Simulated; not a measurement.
The americium ion Am3+, 92 electrons, occupied as [Rn] 5f6.

Method: scalar-relativistic Kohn-Sham, PBE, spin-polarised, spherical densities, point nucleus; open shells are filled with parallel spins first (spin-orbit coupling, left out, can overturn this in heavy ions); computed with a radial shooting solver on a logarithmic mesh with Libxc functionals.

Energy parts (Ry):
part                        energy
total                  -60778.2253
kinetic                 72641.4069
electron-nucleus      -154746.6084
Hartree                 22326.6767
exchange-correlation     -999.7005

Orbitals (lengths in bohr, moments of r in powers of bohr; <r^-3> diverges for s and p1/2; r(max) is where P^2 peaks):
| orbital | occ. | eigenvalue (Ry) | <r^-3> | r(max) |
|---|---|---|---|---|
| 1s down | 1 | -9237.983 | - | 0.007640 |
| 1s up | 1 | -9237.983 | - | 0.007640 |
| 2s up | 1 | -1750.294 | - | 0.04588 |
| 2s down | 1 | -1750.293 | - | 0.04588 |
| 2p up | 3 | -1435.867 | 54570 | 0.03962 |
| 2p down | 3 | -1435.866 | 54570 | 0.03962 |
| 3s up | 1 | -447.9706 | - | 0.1302 |
| 3s down | 1 | -447.9212 | - | 0.1302 |
| 3p up | 3 | -361.4397 | 13410 | 0.1339 |
| 3p down | 3 | -361.3877 | 13410 | 0.1339 |
| 3d up | 5 | -290.4721 | 1444 | 0.1096 |
| 3d down | 5 | -290.4315 | 1444 | 0.1096 |
| 4s up | 1 | -117.7606 | - | 0.2894 |
| 4s down | 1 | -117.7288 | - | 0.2894 |
| 4p up | 3 | -89.55391 | 3586 | 0.3111 |
| 4p down | 3 | -89.52780 | 3585 | 0.3111 |
| 4d up | 5 | -62.58500 | 354.4 | 0.3138 |
| 4d down | 5 | -62.55608 | 354.2 | 0.3138 |
| 4f up | 7 | -34.47463 | 80.31 | 0.2708 |
| 4f down | 7 | -34.42759 | 80.30 | 0.2709 |
| 5s up | 1 | -28.09192 | - | 0.5966 |
| 5s down | 1 | -27.93359 | - | 0.5958 |
| 5p up | 3 | -19.26069 | 876.6 | 0.6651 |
| 5p down | 3 | -19.05140 | 885.3 | 0.6636 |
| 5d up | 5 | -10.33309 | 71.53 | 0.7475 |
| 5d down | 5 | -10.07675 | 72.43 | 0.7449 |
| 6s up | 1 | -5.81173 | - | 1.256 |
| 6s down | 1 | -5.56092 | - | 1.261 |
| 6p up | 3 | -3.65369 | 147.4 | 1.501 |
| 6p down | 3 | -3.46609 | 139.3 | 1.517 |
| 5f up | 6 | -2.27153 | 7.973 | 0.9479 |
| 5f down | 0 | -2.01230 | 7.760 | 0.9459 |

The highest occupied level is 5f up at -30.906 eV. Spin moment in Bohr magnetons: 6. The density falls to 0.001 e/bohr^3 at r = 3.47 bohr. For comparison, the ionisation energy in NIST's Atomic Spectra Database is 36.8 eV (semi-empirical). In exact Kohn-Sham theory the highest level is minus the ionisation energy, but local and semilocal functionals leave it too shallow, through self-interaction and a potential that decays too fast; potentials with the right tail come closer.

Cost: the calculation behind this took 0.28 s on one thread (processor not recorded).
